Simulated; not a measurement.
Ideal-gas functions of CH$_{4}$BNSe, SMILES `BC(N)=[Se]` at 400 K and 1 bar, from a frequency run at PBE0-D4/def2-TZVP.

Molar mass 119.82 g/mol, point group Cs (symmetry number 1), electronic degeneracy 1, moments of inertia 51.993, 136.529, 184.14 u Å². Harmonic wavenumbers (cm⁻¹, unscaled): 280, 314, 316, 554, 627, 643, 670, 842, 848, 926, 1163, 1228, 1566, 1669, 2566, 2648, 3556, 3678.

Use S(trans) = R[1.5 ln M + 2.5 ln T − 1.1517]; rotational temperatures θ = 24.2544 K / I; S(rot) = R[ln(√π/σ · √(T³/θAθBθC)) + 1.5]; for each mode x = 1.438777 ν̃/T, S = R[x/(eˣ − 1) − ln(1 − e⁻ˣ)] and H = RT x/(eˣ − 1); 1 cm⁻¹ = 0.0119627 kJ/mol; R = 8.31446 J/(mol·K).

By hand: the entropy, in J/(mol·K).

Translation 174.7. Rotation: θ = 0.4665, 0.1777, 0.1317 K, giving 110.7. Vibration, mode by mode: 8.60, 7.73, 7.68, 3.83, 3.12, 2.98, 2.76, 1.69, 1.66, 1.33, 0.67, 0.55, 0.20, 0.14, 0.01, 0.01, 0.00, 0.00, in all 43.0. Electronic 0.0. Sum 328.4 J/(mol·K).

By hand: H − E and G − E in kJ/mol, counted from the electronic energy.

Zero-point energy ½ × 24094 × 0.0119627 = 144.1; thermal vibration 11.0; translation, rotation and pV give 4 RT = 13.3. H − E = 168.4 kJ/mol, and G − E = 168.4 − 400 × 328.4/1000 = 37.0 kJ/mol.

Vibration gives 13 % of the entropy. The sum counts one conformer and one mirror image; others add a mixing term.

Wall times of runs on this molecule (8 atoms): PBE0-D4/def2-TZVP relaxation, 20 s; PBE0-D4/def2-TZVP vibrational analysis, 93 s. They ran on 2 threads of Intel Xeon Platinum 8488C. The hosts were shared, and the program was a development build.
